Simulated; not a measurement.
Several starts with the same atoms were relaxed. GaHF, each start drawn as H–Ga–F with gallium in the middle; angles are at Ga. Multiplicity 2 throughout.

The numbers are results of frozen-core CCSD(T)/def2-TZVP, unrestricted as run, not measurements.

|  | start | first stationary point | final structure | point group | ΔE (kcal/mol) |
|---|---|---|---|---|---|
| A | bent 120 | minimum | same bonds, bent, 114° | Cs | 0.0 |
| B | bent 90 | minimum | same bonds, bent, 114° | Cs | 0.0 |
| C | linear | saddle of order 2 (C∞v; linear; against the end: Ga–H 1.89 against 1.60 Å; sorted bond angles differing by up to 66°) | same bonds, bent, 114° | Cs | 0.0 |
| D | bent 150 | minimum | same bonds, bent, 114° | Cs | 0.0 |

A symmetric start tends to keep its symmetry and may stop on a saddle point; such points were followed down their imaginary modes. ΔE is the electronic energy of the final structure above the lowest one found. Bonds are judged by distance (1.2 times the sum of covalent radii, 1.32 for bridging hydrogen, 1.5 where pieces are held stiffly; atoms across a flat four-ring of two O, N, S or halogen bridges, and doubly bridged s-block atoms, are not joined). A few starts can't show that the lowest structure is among them.
